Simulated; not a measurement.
Reactions of `BCBN`.

Calculated with an electronic-structure code (gas phase, PBE0-D4/def2-TZVP geometries, no zero-point term in ΔE). CCSD(T)/CBS is the MP2 limit (def2-TZVPP, def2-QZVPP) plus CCSD(T) − MP2 in def2-TZVPP, frozen cores. This one scheme is used for every species. DFT in def2-TZVPP. Elements past krypton have def2 core potentials. For Ge, Sb outer-core shells are correlated without core-valence functions, which leaves a few kJ/mol of doubt a bond. Scalar relativity is left out up to krypton. Each species was taken in one conformer, which may not be the lowest.

```tsv
reaction	r2SCAN-D4 (eV)	CCSD/CBS(def2) (eV)	CCSD(T)/CBS(def2) (eV)
`BCBN` + `C=C(O)[SiH3]` → `BOC(=C)[SiH3]` + `CBN`	-1.27	-1.32	-1.32
`BCBN` + `O[SiH3]` → `BCO[SiH3]` + `BN`	1.21	1.19	1.20
`BCBN` + `[F][GeH3]` → `[BH2][GeH2][F]` + `CBN`	0.30	0.23	0.26
`BCBN` + `[F][SbH][SiH3]` → `BCBF` + `[NH2][SbH][SiH3]`	0.46	0.41	0.40
`BCBN` + `[OH][Al]([OH])[F]` → `B[O][Al]([OH])[F]` + `CBN`	-1.26	-1.29	-1.26
`BCBN` + `C[SiH2]N` → `BCN[SiH2]C` + `BN`	1.05	1.01	1.02
`BCBN` + `CBN` → `CBNBN` + `BC`	-0.61	-0.65	-0.63
```

Largest T1 diagnostic: 0.014, for `[F][SbH][SiH3]`.

Wall times of runs on species here (5 to 15 atoms): PBE0-D4/def2-TZVPP single point (18 runs), 0.65 to 6 s each; PBE0-D4/def2-TZVP vibrational analysis (16 runs), 9 s to 4.4 min each. They ran on 2 to 4 threads of various AMD EPYC, Arm Neoverse and Intel Xeon processors (where recorded). Some hosts were shared, so the times are rough. The program was a development build.
